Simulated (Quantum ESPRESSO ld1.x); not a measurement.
Results of a calculation; reference values are marked as such.
Rn+, configuration [Hg] 6p5 (the NIST ground configuration). Level of theory: Dirac Kohn-Sham, Engel-Vosko exchange with Perdew-Wang LDA correlation, spin-unpolarised, spherical densities, point nucleus; open shells are shared between the two j in proportion to 2j + 1 (ld1.x of Quantum ESPRESSO 7.5).

Normalised radial functions P(r) = r R(r) (large component), r in bohr:

```
   r/bohr * 5d5/2 (the largest magnitude, 1.05, reaches the edge; | marks zero)
 0.001953                             *
 0.002647                             *
 0.003587                             *
 0.004862                             *
 0.006537                             *
 0.008859                             *
  0.01201                             *
  0.01627                             |*
  0.02205                             |*
  0.02989                             | *
  0.04018                             |   *
  0.05446                             |      *
   0.0738                             |        *
      0.1                             |         *
   0.1356                             |      *
   0.1823                           * |
    0.247                 *           |
   0.3348              *              |
   0.4537                         *   |
   0.6149                             |             *
   0.8267                             |                          *
     1.12                             |                         *
    1.518                             |                *
    2.058                             |      *
    2.789                             | *
     3.75                             *
    5.082                             *
    6.887                             *
```

5d5/2: eigenvalue -53.781 eV, 2 radial nodes at r = 0.174, 0.486 bohr, <r> = 1.09 bohr, 90 % of the charge inside 1.61 bohr.

Timing: the calculation behind this took 1.2 s (wall time) on one thread (processor not recorded).
